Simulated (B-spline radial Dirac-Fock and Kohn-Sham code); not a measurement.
## Fm⁷⁰⁺: L3-M23M23 lines in intermediate coupling

System: fermium as Fm⁷⁰⁺, [Ar] 3d10 4s2.

The computed values come from a radial B-spline solver: relaxed Dirac-Fock hole states (ΔSCF) with Breit and QED corrections and a finite nucleus. The two-hole levels come from diagonalising the Coulomb interaction among the jj configurations; intensities are independent-particle Coulomb rates. Kinetic energies are from the vacuum level. Correlation energy is missing from these numbers.

| kinetic energy (eV) | J | leading jj holes (weight) | leading LS term (weight) | intensity (%) |
| --- | --- | --- | --- | --- |
| 2850.9 | 0 | M2M2 (1.00) | ³P0 (0.66) | 0.0 |
| 4312.9 | 2 | M2M3 (1.00) | ¹D2 (0.67) | 33.6 |
| 4326.7 | 1 | M2M3 (1.00) | ³P1 (1.00) | 14.7 |
| 5744.6 | 0 | M3M3 (1.00) | ¹S0 (0.66) | 12.3 |
| 5772.8 | 2 | M3M3 (1.00) | ³P2 (0.67) | 39.4 |

The strongest line, by its leading LS label ³P2, lies at 5772.8 eV. The mean weight of the leading component is 1.00 in jj and 0.73 in LS coupling, so jj labels describe these levels better.
